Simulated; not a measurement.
Species: Lr LXXIV. Configuration: [Ar] 3d10 4s2.

Method: scalar-relativistic Kohn-Sham, r2SCAN, spin-polarised, spherical densities, finite nucleus; meta-GGA in the generalised Kohn-Sham scheme; Fermi nuclear charge, rms radius 5.95 fm (estimated from 0.836 A^(1/3) + 0.57 fm); computed with a radial shooting solver on a logarithmic mesh with Libxc functionals.

Energy parts (hartree):
total: -32369.2024
kinetic: 41363.9974
electron-nucleus: -77845.4544
Hartree: 4491.8738
exchange-correlation: -379.6192

Orbitals (lengths in bohr, moments of r in powers of bohr; <r^-3> diverges for s and p1/2):
| orbital | occ. | eigenvalue (hartree) | <r^-3> | <r^2> |
|---|---|---|---|---|
| 1s | 2 | -5844.009 | - | 0.0001868 |
| 2s | 2 | -1292.750 | - | 0.002734 |
| 2p | 6 | -1062.263 | 78620 | 0.002623 |
| 3s | 2 | -465.1570 | - | 0.01704 |
| 3p | 6 | -401.5098 | 20980 | 0.01895 |
| 3d | 10 | -357.8910 | 2082 | 0.01572 |
| 4s | 2 | -230.7369 | - | 0.06502 |
| 4p | 0 | -206.7449 | 7754 | 0.07334 |
| 5s | 0 | -135.7261 | - | 0.1749 |

The highest occupied level is 4s at -6278.7 eV. Summed over all electrons, <r^2> = 0.4566 bohr^2, which gives a Langevin (diamagnetic) susceptibility term of -0.362 x 10^-6 cm^3/mol. The electron density at the nucleus is 1.784e+07 e/bohr^3 (large components only). For comparison, the ionisation energy in NIST's Atomic Spectra Database is 6290 eV (theoretical). In exact Kohn-Sham theory the highest level is minus the ionisation energy, but local and semilocal functionals leave it too shallow, through self-interaction and a potential that decays too fast; potentials with the right tail come closer. The density falls to 0.001 e/bohr^3 at r = 0.61 bohr.

Beside tabulated values, note that scalar-relativistic runs lack spin-orbit coupling.

Run time: the calculation behind this took 0.2 s (wall time) on one thread (processor not recorded).
